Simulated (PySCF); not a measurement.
## Substituent chemical shifts

Parent skeleton `[CH:1]1=[CH:2][CH:3]2[CH2:4][CH:5]([CH2:6]2)[SiH2:7]1`; one hydrogen on atom 2 is replaced by X. Hydrogens on one atom are averaged.

Computed data (PySCF 2.14): structure optimised with GFN2-xTB, GIAO PBE0/pcSseg-1 shieldings. One computed conformer, non-relativistic Hamiltonian, no solvent model, rapidly exchanging positions averaged.

Shifts are taken against calculated references (same method and geometry level): 13C and 29Si and 1H vs TMS.

Parent (X = H): C1 122.3, C2 172.0, C3 37.0, C4/C6 37.0, C5 17.3, Si7 -43.5, H(C1) 5.87, H(C3) 2.53, H(C4)/H(C6) 2.21 ppm. Effects are Δδ = δ(X) − δ(H), positive for deshielding.

(1) Give Δδ (ppm) for X = CH2OH, isopropenyl, vinyl, OSiH3, CH2SiH3, SCH3, CHO, CH2CN, N=CH2.

(2) Which position responds most, and to which substituents?

## Answers

(1) 
```csv
X,SMILES,C1,C2,C3,C4/C6,C5,Si7,H(C1),H(C3),H(C4)/H(C6)
CH2OH,OCC1=C[SiH2][C@H]2C[C@@H]1C2,-6.8,+12.6,-1.4,-0.5,-0.3,-1.7,-0.26,+0.61,-0.07
isopropenyl,C=C(C)C1=C[SiH2][C@H]2C[C@@H]1C2,-8.4,+11.7,+5.7,-0.3,-0.4,-1.3,-0.28,+0.22,+0.01
vinyl,C=CC1=C[SiH2][C@H]2C[C@@H]1C2,+2.6,+5.5,-4.5,-1.1,-0.4,-1.7,-0.13,+0.43,-0.04
OSiH3,[SiH3]OC1=C[SiH2][C@H]2C[C@@H]1C2,-41.0,+15.8,+6.0,-1.0,-0.2,-4.1,-1.84,-0.04,+0.03
CH2SiH3,[SiH3]CC1=C[SiH2][C@H]2C[C@@H]1C2,-12.7,+10.8,+4.6,-0.6,-1.2,-2.4,-0.49,-0.18,-0.04
SCH3,CSC1=C[SiH2][C@H]2C[C@@H]1C2,-22.1,+7.9,+5.7,-0.4,-0.8,-1.2,-1.07,-0.18,+0.03
CHO,O=CC1=C[SiH2][C@H]2C[C@@H]1C2,+25.4,+5.9,-5.7,-1.2,+0.0,+0.4,+1.03,+0.95,-0.10
CH2CN,N#CCC1=C[SiH2][C@H]2C[C@@H]1C2,-1.1,+0.9,+2.7,-0.3,-1.1,-1.9,-0.11,+0.11,+0.08
N=CH2,C=NC1=C[SiH2][C@H]2C[C@@H]1C2,-32.3,+14.9,+4.1,-1.2,-0.8,-2.6,-1.48,+0.07,+0.07
```

(2) C1: from -41.0 ppm with OSiH3 to +25.4 ppm with CHO.

Timing: 10 timed runs behind this (PBE0/pcSseg-1 NMR shielding; inputs of 17 to 24 atoms) needed 68 s to 3.3 min of wall time each (median 91 s), on one thread of Arm Neoverse N1 or Intel Xeon at 2.5 GHz. The hosts were shared with other jobs.
